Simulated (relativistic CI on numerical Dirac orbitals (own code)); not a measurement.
**Judd-Ofelt analysis for Fm³⁺**

Method of calculation: Dirac-Coulomb-Breit CI, orbitals from a KLI potential per configuration, model QED (radiative potential, 1s self-energy scaled to tabulated hydrogen-like ionisation energies), valence Slater integrals scaled by 0.85 (own radial code, finite nucleus).

Configuration 5f¹¹ alone, in intermediate coupling. Take Ω₂ = 5.82, Ω₄ = 2.1, Ω₆ = 2.14 (10⁻²⁰ cm²) and refractive index n = 1.95 as given. A_ED = 64π⁴e²ν³ n(n² + 2)²/[27h(2J + 1)] Σ Ω_λ |U^λ|², in Gaussian units with ν in cm⁻¹, and A_MD is n³ times the free-ion magnetic-dipole rate; a dash marks a rate that is forbidden or under 2 % of the level's free-ion decay.

Emitting level ⁴I°9/2 at 20349 cm⁻¹ (radiative decay alone: multiphonon quenching in a host is left out, and the level can lie too high or too low):

| To | ν (cm⁻¹) | U² squared | U⁴ squared | U⁶ squared | Free-ion A(M1) (s⁻¹) |
| --- | --- | --- | --- | --- | --- |
| ⁴I°15/2 | 20349 | 0.0000 | 0.2315 | 0.3558 | - |
| ²G°9/2 | 10925 | 0.0938 | 0.0024 | 0.3819 | 25.1 |
| ²H°11/2 | 9046 | 0.0994 | 0.0327 | 0.4175 | 11.4 |
| ⁴I°13/2 | 7696 | 0.0353 | 0.0645 | 0.0019 | - |
| ²P°3/2 | 5553 | 0.0000 | 0.0930 | 0.1148 | - |

Task: Give the rates, branching ratios and the radiative lifetime.

Result: The rates are:

```
     To  λ (nm)  A_ED (s⁻¹)  A_MD (s⁻¹)  β (%)
⁴I°15/2     491        5550           0   74.1
 ²G°9/2     915         942         186   15.1
²H°11/2    1105         602        84.2    9.2
⁴I°13/2    1299        83.1           0    1.1
 ²P°3/2    1801        39.8           0    0.5
```

τ_rad = 1.34e-04 s. Computed level positions enter as ν³, so measured ones would change the rates. For the strongest line (491 nm) and an assumed effective width Δλ = 7.2 nm (300 cm⁻¹), the Füchtbauer-Ladenburg formula σ = λ⁴A/(8πcn²Δλ) gives a peak emission cross-section of 1.6 × 10⁻²⁰ cm².

Cost: the run behind this took 0.15 s on one thread (processor not recorded).
